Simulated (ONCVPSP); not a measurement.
## Scattering properties, ONCV potential for Rb (Z = 37)

* Element: Rb (Z = 37)
* Generator: ONCVPSP 4.0.1
* Type: optimised norm-conserving Vanderbilt (ONCV)
* Functional: LDA (Perdew-Wang 92)
* Relativity: scalar-relativistic
* Frozen core: [Ar] 3d10
* Valence charge: 9
* Reference configuration: 4s2 4p6 (charge +1)
* Partial waves: 4s: rc 2.00 bohr, ncon 4, nbas 8, qcut 6.9 1/bohr, 3 projectors, debl 1.7 Ha; 4p: rc 2.15 bohr, ncon 3, nbas 6, qcut 7.3 1/bohr, 1 projector; d scattering state at 0.16 Ha: rc 1.95 bohr, ncon 3, nbas 6, qcut 4.5 1/bohr, 1 projector; f scattering state at 0.25 Ha: rc 1.75 bohr, ncon 4, nbas 8, qcut 6.8 1/bohr, 2 projectors, debl 1.1 Ha
* Local potential: polynomial inside 1.15 bohr (lpopt 5, dvloc0 0 Ha)
* Core correction: Teter function, fcfact 5, rcfact 1.65

In the d channel the program set the typed energies aside and used 0.050 Ha.

The phase is arctan(r·R′/R) of the radial function R(r), unwrapped; energies in Ha, scanned from -3 to 5 Ha. A pole is an energy at which the radial function vanishes at the test radius. The pseudo phase is shifted by a multiple of π to meet the all-electron one at the reference energy, and phase errors are pseudo minus all-electron; the curves can meet again beyond the range given. Levels narrower than the energy grid can be missing from the lists of poles.

| channel | radius (bohr) | reference energy (Ha) | poles, all-electron | poles, pseudo | unbroken range about the reference energy with phases within 0.05 rad | phase error 1 Ha above the reference energy (rad) |
| --- | --- | --- | --- | --- | --- | --- |
| s | 2.03 | -1.39 | -0.85 | -0.85 | the whole range | -0.000 |
| p | 2.19 | -0.80 | -0.22, 4.86 | -0.23, 2.98 | below 0.7 | -0.013 |
| d | 1.97 | 0.05 | 1.63 | 1.58 | below 2.7 | -0.004 |
| f | 1.77 | 0.25 | 3.58 | 3.58 | the whole range | +0.000 |

Phases in the d channel:

```json
{"E (Ha)": "-2.98", "all-electron": "1.290", "pseudo": "1.287"}
{"E (Ha)": "-2.76", "all-electron": "1.274", "pseudo": "1.271"}
{"E (Ha)": "-2.54", "all-electron": "1.254", "pseudo": "1.251"}
{"E (Ha)": "-2.32", "all-electron": "1.232", "pseudo": "1.229"}
{"E (Ha)": "-2.10", "all-electron": "1.204", "pseudo": "1.201"}
{"E (Ha)": "-1.88", "all-electron": "1.170", "pseudo": "1.167"}
{"E (Ha)": "-1.66", "all-electron": "1.126", "pseudo": "1.123"}
{"E (Ha)": "-1.44", "all-electron": "1.068", "pseudo": "1.065"}
{"E (Ha)": "-1.22", "all-electron": "0.988", "pseudo": "0.985"}
{"E (Ha)": "-1.00", "all-electron": "0.872", "pseudo": "0.868"}
{"E (Ha)": "-0.78", "all-electron": "0.691", "pseudo": "0.686"}
{"E (Ha)": "-0.56", "all-electron": "0.398", "pseudo": "0.394"}
{"E (Ha)": "-0.34", "all-electron": "-0.043", "pseudo": "-0.046"}
{"E (Ha)": "-0.12", "all-electron": "-0.529", "pseudo": "-0.530"}
{"E (Ha)": "0.10", "all-electron": "-0.891", "pseudo": "-0.891"}
{"E (Ha)": "0.32", "all-electron": "-1.117", "pseudo": "-1.117"}
{"E (Ha)": "0.54", "all-electron": "-1.261", "pseudo": "-1.262"}
{"E (Ha)": "0.76", "all-electron": "-1.359", "pseudo": "-1.361"}
{"E (Ha)": "0.98", "all-electron": "-1.430", "pseudo": "-1.434"}
{"E (Ha)": "1.20", "all-electron": "-1.486", "pseudo": "-1.491"}
{"E (Ha)": "1.42", "all-electron": "-1.532", "pseudo": "-1.539"}
{"E (Ha)": "1.64", "all-electron": "-1.573", "pseudo": "-1.581"}
{"E (Ha)": "1.86", "all-electron": "-1.610", "pseudo": "-1.622"}
{"E (Ha)": "2.08", "all-electron": "-1.646", "pseudo": "-1.663"}
{"E (Ha)": "2.30", "all-electron": "-1.684", "pseudo": "-1.707"}
{"E (Ha)": "2.52", "all-electron": "-1.726", "pseudo": "-1.759"}
{"E (Ha)": "2.74", "all-electron": "-1.775", "pseudo": "-1.826"}
{"E (Ha)": "2.96", "all-electron": "-1.836", "pseudo": "-1.920"}
{"E (Ha)": "3.18", "all-electron": "-1.920", "pseudo": "-2.070"}
{"E (Ha)": "3.40", "all-electron": "-2.046", "pseudo": "-2.350"}
{"E (Ha)": "3.62", "all-electron": "-2.259", "pseudo": "-2.909"}
{"E (Ha)": "3.84", "all-electron": "-2.652", "pseudo": "-3.626"}
{"E (Ha)": "4.06", "all-electron": "-3.274", "pseudo": "-4.058"}
{"E (Ha)": "4.28", "all-electron": "-3.815", "pseudo": "-4.272"}
{"E (Ha)": "4.50", "all-electron": "-4.117", "pseudo": "-4.392"}
{"E (Ha)": "4.72", "all-electron": "-4.284", "pseudo": "-4.468"}
{"E (Ha)": "4.94", "all-electron": "-4.385", "pseudo": "-4.521"}
```

Timing: the ONCVPSP run behind this took 4 s on one thread (processor not recorded).
